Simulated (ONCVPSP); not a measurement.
**Transferability test, ONCV potential for Ca (Z = 20)**

calcium (Ca), optimised norm-conserving Vanderbilt (ONCV), made with ONCVPSP 4.0.1 (PBE, scalar-relativistic). Core [Ne], reference 3s2 3p6 4s2. Waves: 3s+4s: rc 2.05 bohr, ncon 4, nbas 8, qcut 5.7 1/bohr, 2 projectors; 3p: rc 1.60 bohr, ncon 3, nbas 7, qcut 9.8 1/bohr, 2 projectors, debl 1.7 Ha; d scattering state at 0.45 Ha: rc 1.60 bohr, ncon 4, nbas 8, qcut 6.5 1/bohr, 3 projectors, debl 2.1 Ha; f scattering state at 0.2 Ha: rc 2.05 bohr, ncon 3, nbas 7, qcut 5.9 1/bohr, 2 projectors, debl 0.9 Ha. Local part: polynomial inside 1.00 bohr (lpopt 5, dvloc0 0 Ha). Core correction: Teter function fitted to the true core (icmod 2), fcfact 0.75.

In the d channel the program set the typed energies aside and used 0.050, 2.150, 4.250 Ha.

Energies are relative to the spin-unpolarised reference configuration 3s2 3p6 4s2; without spin polarisation the order of configurations can differ from experiment. Not all tests gave a result: 1 of 4 tests not solved or not reliable.

```
valence configuration  charge  ΔE all-electron (eV)  error AE − PS (meV)
          3s2 3p6 4s1      +1                 6.309                 -0.5
          3s2 3p6 4s0      +2                18.130                 -3.3
        3s2 3p6 4s1.5    +0.5                 2.504                 -0.1
```

Levels in the configuration 3s2 3p6 4s1.5:

| level | all-electron (eV) | pseudo (eV) |
| --- | --- | --- |
| 3s | -50.358 | -50.364 |
| 3p | -31.264 | -31.265 |
| 4s | -6.282 | -6.282 |

Note: ghosts flagged at negative energy: d at -1579.7 eV; no localised positive-energy state flagged. A true bound ghost makes a file unfit for plane-wave use.

Cost: the ONCVPSP run behind this needed 4.1 s of wall time on one thread (processor not recorded).
